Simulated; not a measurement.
Neutral oganesson, 118 electrons, occupied as [Rn] 5f14 6d8 7s2 7p6 7d2 (a chosen configuration; the ground configuration is not known).

All-electron calculation, scalar-relativistic Kohn-Sham, OLYP, spin-polarised, spherical densities, finite nucleus; open shells are filled with parallel spins first (spin-orbit coupling, left out, can overturn this in heavy ions); Fermi nuclear charge, rms radius 6.14 fm (estimated from 0.836 A^(1/3) + 0.57 fm). Program: a radial shooting solver on a logarithmic mesh with Libxc functionals.

Energy parts (eV):
| part | energy |
|---|---|
| total | -1474008.71 |
| kinetic | 2056742.98 |
| electron-nucleus | -4020620.15 |
| Hartree | 510842.68 |
| exchange-correlation | -20974.23 |

Orbitals (lengths in bohr, moments of r in powers of bohr; r(max) is where P^2 peaks):
orbital  occ.  eigenvalue (eV)    r(max)
1s up       1        -222676.5  0.004489
1s down     1        -222676.5  0.004489
2s up       1        -46654.83   0.03068
2s down     1        -46654.68   0.03068
2p up       3        -33569.56   0.02960
2p down     3        -33569.41   0.02960
3s up       1        -12697.48   0.08998
3s down     1        -12697.39   0.08998
3p up       3        -9233.091    0.1006
3p down     3        -9233.010    0.1006
3d up       5        -7367.064   0.08391
3d down     5        -7366.938   0.08391
4s up       1        -3753.978    0.2000
4s down     1        -3753.839    0.2000
4p up       3        -2635.582    0.2290
4p down     3        -2635.458    0.2290
4d up       5        -1927.607    0.2323
4d down     5        -1927.461    0.2323
4f up       7        -1300.527    0.1947
4f down     7        -1300.387    0.1947
5s up       1        -1052.128    0.3959
5s down     1        -1051.841    0.3959
5p up       3        -673.9186    0.4615
5p down     3        -673.6713    0.4616
5d up       5        -410.1071    0.5058
5d down     5        -409.8615    0.5059
6s up       1        -239.4664    0.7660
6s down     1        -238.6451    0.7652
5f up       7        -173.0115    0.5446
5f down     7        -172.6429    0.5446
6p up       3        -128.6725    0.9318
6p down     3        -127.1887    0.9299
6d up       5         -50.7429     1.131
6d down     3         -49.0839     1.130
7s up       1         -38.7849     1.570
7s down     1         -37.7817     1.579
7p up       3         -14.1740     2.096
7p down     3         -13.6052     2.100
7d up       2          -1.0618     3.612

The highest occupied level is 7d up at -1.062 eV. Spin moment in Bohr magnetons: 4. The electron density at the nucleus is 7.191e+07 e/bohr^3 (large components only). Summed over all electrons, <r^2> = 141.3 bohr^2, which gives a Langevin (diamagnetic) susceptibility term of -112 x 10^-6 cm^3/mol. The density falls to 0.001 e/bohr^3 at r = 5.33 bohr. The spin density at the nucleus is -8.7 e/bohr^3 (1s -2.0, 2s -23.5, 3s 9.6, 4s 11.3, 5s -0.5, 6s -194.1, 7s 190.4).

Time and hardware: the run behind this took 0.52 s (wall time) on one thread (processor not recorded).
